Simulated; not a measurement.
`C[SiH2][SiH](C)F` + BH₃ → `B[SiH2][SiH](C)F` + CH₄  (formal exchange of groups at the Si–C bond)

Gas-phase electronic energies from the program, PBE0-D4/def2-TZVP geometries. CCSD(T)/CBS is the MP2 limit (def2-TZVPP, def2-QZVPP) plus CCSD(T) − MP2 in def2-TZVPP, frozen cores. This one scheme is used for every species. DFT in def2-TZVPP. Each species was taken in one conformer, which may not be the lowest.

CCSD(T)/CBS gives -2.4 kJ/mol.

**Question.** Another level gave -3.4 kJ/mol. Which?
A. PBE0-D4/def2-TZVPP
B. SCS-MP2/def2-TZVPP
C. LDA (SPW92)/def2-TZVPP
D. PBE-QIDH/def2-TZVPP

**Answer.** D. PBE-QIDH -3.4, SCS-MP2/def2-TZVPP 5.1, PBE0-D4 -10.9, LDA (SPW92) -20.0 kJ/mol.

Largest T1 diagnostic among the species: 0.013.

In def2-TZVPP, CCSD(T) changes the Hartree–Fock value by −11.4 kJ/mol (the triples alone add −1.8 kJ/mol) and MP2 changes it by −5.2 kJ/mol. From PBE to PBE0 (25 % exact exchange), in def2-TZVPP and without D4, ΔE moves by +6.9 kJ/mol.

CCSD(T)/CBS has its own doubt, a few kJ/mol and more with outer-core shells, so smaller differences from it don't rank the levels.

Wall times of runs on species here (4 to 14 atoms): PBE0-D4/def2-TZVPP single point (4 runs), 0.25 to 3.1 s each; CCSD(T)/def2-TZVPP single point (4 runs), 0.55 s to 4.3 min each. They ran on 2 to 4 threads of AMD EPYC 7B13 or AMD EPYC 9R45 (where recorded). Some hosts were shared with other jobs. The program was a development build.
